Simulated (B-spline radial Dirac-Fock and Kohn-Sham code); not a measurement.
## The L3-M45M45 Auger spectrum of No²³⁺

System: nobelium as No²³⁺, configuration [Xe] 4f14 5d10 6s1.

Calculated with a radial atomic solver, using ΔSCF Dirac-Fock with Breit, self-energy and vacuum polarisation, finite nucleus, configuration average. The two-hole levels come from diagonalising the Coulomb interaction among the jj configurations; intensities are independent-particle Coulomb rates. Kinetic energies are from the vacuum level. No correlation. Open outer shells are spectators and are not coupled to the holes.

```
kinetic energy (eV)  J  leading jj holes (weight)  leading LS term (weight)  intensity (%)
            11021.9  0                M4M4 (1.00)                ³P0 (0.56)            0.5
            11056.3  2                M4M4 (1.00)                ³F2 (0.65)            2.7
            11330.3  4                M4M5 (1.00)                ¹G4 (0.83)           47.2
            11331.3  1                M4M5 (1.00)                ³P1 (1.00)            0.4
            11337.9  2                M4M5 (1.00)                ³P2 (0.51)            6.1
            11352.1  3                M4M5 (1.00)                ³F3 (1.00)            8.1
            11593.4  0                M5M5 (1.00)                ¹S0 (0.56)            1.4
            11623.1  2                M5M5 (1.00)                ¹D2 (0.48)            7.7
            11635.4  4                M5M5 (1.00)                ³F4 (0.83)           25.9
```

The strongest line, by its leading LS label ¹G4, lies at 11330.3 eV. The mean weight of the leading component is 1.00 in jj and 0.71 in LS coupling, so jj labels describe these levels better.
